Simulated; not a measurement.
Results of a calculation; reference values are marked as such.
Exchange energies: the exact (Fock) value of the Kohn-Sham orbitals and density-functional approximations, in hartree. Species: Tm59+ [Ne]; Lr+ [Rn] 5f14 7s2; Cn [Rn] 5f14 6d10 7s2; Co4+ [Ar] 3d5; Ce4+ [Xe]. Level of theory: non-relativistic Kohn-Sham, PBE, spin-polarised, spherical densities, point nucleus (a radial shooting solver on a logarithmic mesh with Libxc functionals). Every spin shell is full or empty, so the densities are truly spherical. Functionals are evaluated on that one density, not self-consistently.

functional     Tm59+       Lr+        Cn      Co4+      Ce4+
exact       -115.412  -519.616  -595.266  -56.6147  -198.574
LDA          -106.08   -502.19   -575.72   -52.936   -189.44
B88          -114.96   -520.05   -595.39   -56.625   -198.63
PBEsol       -111.04   -511.37   -585.79   -54.960   -194.28
PW86         -115.15   -517.35   -592.17   -56.716   -198.07
WC           -113.14   -516.89   -591.91   -55.918   -196.97
B86b         -114.90   -519.67   -594.94   -56.636   -198.54
APBE         -115.40   -520.80   -596.17   -56.870   -199.13
revTPSS      -114.29   -515.18   -589.92   -56.220   -196.72
Tao-Mo       -114.53   -515.48   -590.25   -56.334   -196.93

Timing: 5 timed runs behind this needed 0.13 to 0.54 s of wall time each (median 0.31 s), on one thread (processor not recorded).
